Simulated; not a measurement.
All-electron atom: Sm4+ in [Xe] 4f4.

Method: Dirac Kohn-Sham, PBEsol, spin-unpolarised, spherical densities, point nucleus; open shells fill j = l - 1/2 first; computed with a radial shooting solver on a logarithmic mesh with Libxc functionals.

Energy parts (eV):
part                      energy
total                 -283755.92
kinetic                307714.66
electron-nucleus      -692480.46
Hartree                107291.78
exchange-correlation    -6281.90

Orbitals (lengths in bohr, moments of r in powers of bohr; <r^-3> diverges for s and p1/2):
1s1/2: occ. 2; eigenvalue (eV) -46664.91; <r> 0.02275; <r^4> 1.318e-06; <r^2> 0.0007051
2s1/2: occ. 2; eigenvalue (eV) -7666.104; <r> 0.09652; <r^4> 0.0002116; <r^2> 0.01106
2p1/2: occ. 2; eigenvalue (eV) -7269.226; <r> 0.08075; <r^4> 0.0001316; <r^2> 0.008053
2p3/2: occ. 4; eigenvalue (eV) -6666.863; <r^-3> 8882; <r> 0.08738; <r^4> 0.0001698; <r^2> 0.009296
3s1/2: occ. 2; eigenvalue (eV) -1721.956; <r> 0.2547; <r^4> 0.008345; <r^2> 0.07425
3p1/2: occ. 2; eigenvalue (eV) -1551.217; <r> 0.2443; <r^4> 0.007643; <r^2> 0.06941
3p3/2: occ. 4; eigenvalue (eV) -1429.307; <r^-3> 1853; <r> 0.2571; <r^4> 0.009249; <r^2> 0.07662
3d3/2: occ. 4; eigenvalue (eV) -1133.057; <r^-3> 309.1; <r> 0.2287; <r^4> 0.006809; <r^2> 0.06164
3d5/2: occ. 6; eigenvalue (eV) -1106.587; <r^-3> 277.0; <r> 0.2327; <r^4> 0.007224; <r^2> 0.06366
4s1/2: occ. 2; eigenvalue (eV) -384.0158; <r> 0.5773; <r^4> 0.2056; <r^2> 0.3763
4p1/2: occ. 2; eigenvalue (eV) -318.4405; <r> 0.5907; <r^4> 0.2353; <r^2> 0.3970
4p3/2: occ. 4; eigenvalue (eV) -291.3156; <r^-3> 413.6; <r> 0.6191; <r^4> 0.2834; <r^2> 0.4358
4d3/2: occ. 4; eigenvalue (eV) -183.2147; <r^-3> 58.53; <r> 0.6578; <r^4> 0.4063; <r^2> 0.5015
4d5/2: occ. 6; eigenvalue (eV) -178.3147; <r^-3> 51.83; <r> 0.6677; <r^4> 0.4310; <r^2> 0.5165
5s1/2: occ. 2; eigenvalue (eV) -87.0118; <r> 1.343; <r^4> 5.871; <r^2> 2.019
5p1/2: occ. 2; eigenvalue (eV) -67.9422; <r> 1.472; <r^4> 8.746; <r^2> 2.438
5p3/2: occ. 4; eigenvalue (eV) -63.5745; <r^-3> 66.45; <r> 1.544; <r^4> 10.53; <r^2> 2.678
4f5/2: occ. 4; eigenvalue (eV) -52.1140; <r^-3> 7.511; <r> 0.8435; <r^4> 1.804; <r^2> 0.8911
4f7/2: occ. 0; eigenvalue (eV) -51.4561; <r^-3> 7.289; <r> 0.8512; <r^4> 1.873; <r^2> 0.9077

The highest occupied level is 4f5/2 at -52.114 eV. The density falls to 0.001 e/bohr^3 at r = 3.15 bohr. For comparison, the ionisation energy in NIST's Atomic Spectra Database is 62.7 eV (semi-empirical). In exact Kohn-Sham theory the highest level is minus the ionisation energy, but local and semilocal functionals leave it too shallow, through self-interaction and a potential that decays too fast; potentials with the right tail come closer. Summed over all electrons, <r^2> = 32.88 bohr^2, which gives a Langevin (diamagnetic) susceptibility term of -26 x 10^-6 cm^3/mol.

Run on one thread of a shared host, so times are rough (Arm Neoverse V2): 0.15 s of CPU time, 0.15 s wall, 14 iterations on 2476 mesh points.

Beside tabulated values, note that spin-unpolarised runs miss the spin-polarisation part of the exchange energy of open shells.
